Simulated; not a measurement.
Basis sets compared for NiI2(THF)2 (C8H16I2NiO2). Total charge 0; triplet. Geometry r2SCAN-D4/def2-SVP. The program on 2 threads of AMD EPYC 7R13 on a shared host and a share (18 GiB) of an NVIDIA H100 80GB HBM3; times are rough, and most runs start from earlier orbitals.

```xyz
29

Ni   -1.141   -0.970   -0.381
I    -3.234    0.304   -1.022
I    -0.398   -3.383   -0.192
O    -0.559   -0.083    1.320
C    -1.242   -0.591    2.503
C    -1.339    0.605    3.437
C    -1.463    1.769    2.452
C    -0.478    1.369    1.370
H    -0.656   -1.439    2.886
H    -2.238   -0.951    2.190
H    -2.194    0.521    4.124
H    -0.422    0.702    4.042
H    -2.481    1.810    2.028
H    -1.229    2.748    2.896
H    -0.720    1.750    0.368
H     0.562    1.636    1.631
O     0.359   -0.094   -1.383
C     0.254   -0.239   -2.829
C     1.693   -0.293   -3.317
C     2.402   -0.975   -2.145
C     1.729   -0.324   -0.952
H    -0.338    0.607   -3.206
H    -0.286   -1.180   -3.037
H     1.786   -0.844   -4.265
H     2.089    0.725   -3.473
H     2.189   -2.058   -2.143
H     3.493   -0.832   -2.146
H     1.693   -0.951   -0.049
H     2.171    0.659   -0.708
```

In the def2 sets I takes a core potential; there is no spin–orbit coupling. Single mean-field runs in def2-TZVP are fitted with def2-universal-jkfit.

Binding counts from free atoms (Ni triplet, I doublet, O triplet, C triplet, H doublet) in the same basis, without a counterpoise term.

```json
{"level": "PBE-D4/def2-SVP", "functions": "303", "energy (Eh)": "-2567.4037", "HOMO (eV)": "-4.63", "LUMO (eV)": "-3.91", "binding per atom (eV)": "4.21", "wall time": "15 s"}
{"level": "PBE0-D4/def2-SVP", "functions": "303", "energy (Eh)": "-2567.5292", "HOMO (eV)": "-6.21", "LUMO (eV)": "-2.53", "binding per atom (eV)": "4.14", "wall time": "14 s"}
```

Task: Estimate the rows for PBE-D4/def2-TZVP (with forces), PBE0-D4/def2-TZVP (with forces).

Result: 
```
                          level  functions  energy (Eh)  HOMO (eV)  LUMO (eV)  binding per atom (eV)  wall time
 PBE-D4/def2-TZVP (with forces)        551   -2568.1505      -4.86      -4.21                   4.13       26 s
PBE0-D4/def2-TZVP (with forces)        551   -2568.2555      -6.32      -2.78                   4.07       28 s
```
